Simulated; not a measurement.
C$_{2}$H$_{8}$BN (`BNCC`). The species carries charge 0 and has multiplicity 1.

```xyz
12

B    -1.7234   -0.9730   -0.3425
N    -0.5703   -0.6523    0.3504
C     0.6867   -0.1992   -0.2068
C     1.0559    1.2012    0.2458
H    -2.6906   -1.3204    0.2719
H    -1.7218   -0.8950   -1.5388
H    -0.5685   -0.7081    1.3583
H     0.5910   -0.2342   -1.2939
H     1.4864   -0.8981    0.0661
H     1.1480    1.2524    1.3345
H     2.0132    1.5067   -0.1830
H     0.2935    1.9200   -0.0620
```

Q: What are the harmonic wavenumbers in cm⁻¹ at PBE0-D4/def2-TZVP (finite differences of forces, unscaled)? (An estimate is asked.)

A: The calculation gave: 95, 242, 315, 409, 508, 796, 812, 848, 952, 996, 1054, 1117, 1173, 1208, 1304, 1339, 1387, 1407, 1482, 1484, 1501, 1544, 2566, 2648, 3032, 3046, 3100, 3124, 3134, 3603.

Q: Is this a minimum?

A: Yes, all 30 modes are real.

Q: Give the ideal-gas thermochemistry at 298.15 K and 1 bar (rigid rotor, harmonic oscillator; point group C1, symmetry number 1).

A: Zero-point energy 276.5 kJ/mol; H(298) − E = 293.3 kJ/mol; entropy 299.8 J/(mol·K), of which translation 159.3, rotation 101.3, vibration 39.2; G(298) − E = 203.9 kJ/mol. Modes under 100 cm⁻¹ are hindered rotations or soft bends, so the harmonic entropy is rough.

Q: Rotational constants (cm⁻¹)?

A: 0.7416, 0.1426, 0.1401.

Wall times of runs on this molecule (12 atoms): PBE0-D4/def2-TZVP relaxation, 28 s; PBE0-D4/def2-TZVP vibrational analysis, 2.9 min. They ran on 2 threads (processor not recorded). The program was a development build.
